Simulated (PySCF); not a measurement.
A side-by-side comparison of computed properties.

First species: C₄H₁₀OSSi.
Bonds: C1–C2, C2–Si3, Si3–O4, O4–C5, C5–C6, C5–S7 (double). Hydrogens: H8, H9, H10 on C1; H11, H12 on C2; H13, H14 on Si3; H15, H16, H17 on C6.

Second species: C4H10OSSi.
Geometry (GFN2-xTB, Å), atoms numbered from 1 in this order:
```xyz
17
C4H10OSSi angstrom
C     -2.712   -0.227    0.358
C     -1.543   -0.715   -0.453
O     -1.081   -1.827   -0.358
C     -0.923    0.325   -1.347
S      0.288    1.198   -0.274
C      1.574   -0.076   -0.153
Si     2.842    0.387    1.192
H     -2.972   -0.955    1.122
H     -2.474    0.729    0.817
H     -3.564   -0.083   -0.305
H     -0.380   -0.112   -2.184
H     -1.631    1.079   -1.681
H      1.078   -1.017    0.085
H      2.040   -0.166   -1.133
H      2.142    0.542    2.465
H      3.498    1.637    0.811
H      3.810   -0.709    1.246
```

Levels: B3LYP/def2-SVPD for dipole moment, HOMO energy, LUMO energy, HOMO–LUMO gap, static isotropic polarisability and electronic spatial extent ⟨r²⟩ about the centre of nuclear charge; TDDFT B3LYP/def2-SVPD for lowest singlet excitation; TDA B3LYP/def2-SVPD for lowest triplet excitation (Tamm–Dancoff); GFN2-xTB for rotational constant A and rotational constant C. Geometries: GFN2-xTB. Each structure is a single optimised conformer of the isolated species, non-relativistic unless stated. Electronic properties by PySCF.

The conformers computed, where there is a choice (atom-mapped SMILES and torsion angles):
- `[CH3:1][CH2:2][SiH2:3][O:4][C:5]([CH3:6])=[S:7]`: C1–C2–Si3–O4 180°, C2–Si3–O4–C5 180°, Si3–O4–C5–C6 -1°
- `[CH3:1][C:2](=[O:3])[CH2:4][S:5][CH2:6][SiH3:7]`: C1–C2–C4–S5 86°, C2–C4–S5–C6 73°, C4–S5–C6–Si7 -169°

```
                                                         property    column X    column Y
                                                    dipole moment      4.19 D      1.67 D
                                                      HOMO energy    -6.04 eV    -6.43 eV
                                                      LUMO energy    -1.62 eV    -1.13 eV
                                                    HOMO–LUMO gap     4.42 eV     5.30 eV
                                        lowest singlet excitation     3.04 eV     4.06 eV
                         lowest triplet excitation (Tamm–Dancoff)     2.65 eV     3.56 eV
                                  static isotropic polarisability    103.5 au    101.5 au
electronic spatial extent ⟨r²⟩ about the centre of nuclear charge  1726 bohr²  1499 bohr²
                                            rotational constant A   4.521 GHz   3.275 GHz
                                            rotational constant C   0.653 GHz   0.815 GHz
```

Which column belongs to which species?

Column X is the first species and column Y the second. The first has 17 atoms and 72 electrons, the second 17 and 72.

How does each property change from the first species to the second?

dipole moment -2.52 D; HOMO energy -0.39 eV; LUMO energy +0.49 eV; HOMO–LUMO gap +0.88 eV; lowest singlet excitation +1.02 eV; lowest triplet excitation (Tamm–Dancoff) +0.91 eV; static isotropic polarisability -2.0 au; electronic spatial extent ⟨r²⟩ about the centre of nuclear charge -227 bohr²; rotational constant A -1.246 GHz; rotational constant C +0.162 GHz.

On the first: The dipole matches unit charges of opposite sign 0.87 Å apart (1 e·Å = 4.8032 D). 1 of the 8 computed singlets lies in the visible range (750 to 380 nm, 1.65 to 3.26 eV), with an oscillator strength of 0.000.

On the second: S1 lies 1.24 eV below the HOMO–LUMO gap; its leading configuration is HOMO→LUMO, weight 0.85.

Run times: of two timed runs behind this (TDDFT B3LYP/def2-SVPD; inputs of 17 atoms), the shorter needed 83 s of wall time and the longer 99 s, on one thread of Arm Neoverse N1. The hosts were shared with other jobs.
